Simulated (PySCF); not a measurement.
Level of theory: B3LYP-D3(BJ)/def2-TZVP in PySCF. Isolated molecules, 0 K electronic values unless said otherwise. One relaxed conformer stands for a flexible species; it need not be the lowest. B3LYP has the VWN-RPA correlation part, as in Gaussian. 

Reference species (SMILES): `CC1[SiH2][SiH2]1` (neutral, multiplicity 1).

- LUMO: -0.36 eV

Changed species: `[SiH](CC)=[SiH2]` (C–C–Si–Si torsion 20°).

Problem. Give the shifts of the LUMO.

Solution. the LUMO falls by 1.53 eV, to -1.89 eV.
